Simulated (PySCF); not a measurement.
The PySCF input:
```python
from pyscf import gto, scf, cc

mol = gto.M(
    atom='''
Cl   -2.730727    0.822349    0.346602
B    -1.270967    0.054066    0.027016
N    -1.294756   -1.330900   -0.538808
B    -0.055526   -1.789481   -0.730992
N     1.210202   -1.394111   -0.574341
B     1.272331   -0.010113   -0.009061
Cl    2.777447    0.683354    0.268468
N     0.019005    0.612481    0.250195
H    -2.192074   -1.762484   -0.711683
H     2.079353   -1.870271   -0.772274
H     0.048131    1.551148    0.633634
''',
    basis='sto-3g',
    charge=1,
    spin=0,
    verbose=3,
)

mf = scf.RHF(mol)
mf.kernel()

mycc = cc.CCSD(mf)
mycc.kernel()
et = mycc.ccsd_t()
print('E(CCSD(T)) = %.10f' % (mycc.e_tot + et))
```

Estimate the nuclear repulsion energy that CCSD(T)/STO-3G (PySCF) returns for this input.

434.6052 Eh

Give the SCF-reference Mulliken (on the basis functions themselves) charges in atom order at the level CCSD(T)/STO-3G.

Cl1 -0.14, B2 0.57, N3 -0.51, B4 0.78, N5 -0.51, B6 0.57, Cl7 -0.14, N8 -0.50, H9 0.30, H10 0.30, H11 0.26

Predict the total energy from CCSD(T)/STO-3G.

-2291.476551 Ry

Give the MP2 correlation energy at the level CCSD(T)/STO-3G.

-0.2896 Eh
